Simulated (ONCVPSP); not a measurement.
polonium: ONCV pseudisation with LDA (Perdew-Zunger), scalar-relativistic reference atom.

* Element: Po
* Generator: ONCVPSP 4.0.1
* Type: optimised norm-conserving Vanderbilt (ONCV)
* Functional: LDA (Perdew-Zunger)
* Relativity: scalar-relativistic
* Frozen core: [Xe] 4f14 5d10
* Valence charge: 6
* Reference configuration: 6s1.5 6p4.5
* Partial waves: 6s: rc 1.65 bohr, ncon 4, nbas 7, qcut 4.2 1/bohr, 2 projectors, debl 0.7 Ha; 6p: rc 2.00 bohr, ncon 4, nbas 7, qcut 3.3 1/bohr, 3 projectors, debl 2 Ha; d scattering state at 0.23 Ha: rc 1.55 bohr, ncon 3, nbas 7, qcut 6.6 1/bohr, 1 projector
* Local potential: polynomial inside 1.35 bohr (lpopt 3, dvloc0 0 Ha)
* Core correction: none

All-electron outer shells of the reference configuration (LDA (Perdew-Zunger), scalar-relativistic, ld1.x):

```tsv
shell	level (eV)	outermost node (bohr)	outermost maximum (bohr)
5p	-107.12	0.47	0.83
5d	-34.12	0.50	0.99
6s	-17.70	0.96	1.77
6p	-6.13	1.10	2.27
```

Q: Does this generation succeed?

A: No. ONCVPSP 4.0.1 stopped with "ERROR pspot: first pseudo wave function has node, program will stop": the optimised pseudo-wave of the first projector has a node, so the radial equation cannot be inverted for a potential. It happened in the s channel.

Cost: the ONCVPSP run behind this lasted 0.32 s of wall time on one thread (processor not recorded).
